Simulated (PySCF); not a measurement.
## Nuclear quadrupole coupling in `O=C=PC(F)=C(F)F`

C3F3OP.
Z-matrix (Å and degrees, GFN2-xTB geometry), rows numbered from 1:
```
O 
C   1  1.1533
P   2  1.6584  1  172.58
C   3  1.8250  2   94.78  1  -179.77
F   4  1.3435  3  120.22  2    -0.13
C   4  1.3335  3  120.40  2   179.88
F   6  1.3202  4  127.10  3  -179.94
F   6  1.3279  4  121.33  3    -0.01
```

Field gradients from the PBE0/pcSseg-1 density (PySCF, non-relativistic), principal values in atomic units, ordered |Vxx| ≤ |Vyy| ≤ |Vzz|:

```csv
atom,Vxx,Vyy,Vzz
O1,0.0333,0.7467,-0.7800
```

Find the asymmetry η = (Vxx − Vyy)/Vzz and the couplings χ = eQV/h (234.96 MHz × Q in barn × V in au), with Q(17O) = −0.0256 b.

| atom | environment | nucleus | η | χzz (MHz) | χxx (MHz) | χyy (MHz) |
| --- | --- | --- | --- | --- | --- | --- |
| O1 | oxygen bonded to C | 17O | 0.91 | 4.692 | -0.200 | -4.491 |

At O1 η is above 0.9: Vyy and Vzz are nearly equal in size and opposite in sign, so a small change could swap them and flip the sign of χzz. The tensor is traceless: Vxx + Vyy + Vzz = 0.

What is Vzz at O1 in SI units (1 au = 9.71736 × 10²¹ V/m²)?

-0.7800 au = -7.580 × 10²¹ V/m².

And the gradient at the other heavy atoms, for which no coupling is worked out here?

```csv
atom,environment,Vzz (au),η
C2,central carbon of cumulated double bonds,-0.540,0.77
P3,phosphorus bonded to 2 C,1.345,0.52
C4,vinylic C–F carbon,0.438,0.06
F5,vinyl fluorine,3.188,0.01
C6,=CF2 carbon,0.471,0.39
F7,vinyl fluorine,3.022,0.04
F8,vinyl fluorine,2.982,0.01
```

Isolated species at its GFN2-xTB geometry (one conformer only). GFN2-xTB bond lengths can be off by several hundredths of an ångström, more for odd bonds, and the gradients follow them. These gradients aren't converged with respect to the basis.

Cost: the PBE0/pcSseg-1 NMR shielding run behind this (8 atoms in its input) needed 44 s of wall time on one thread (processor not recorded).
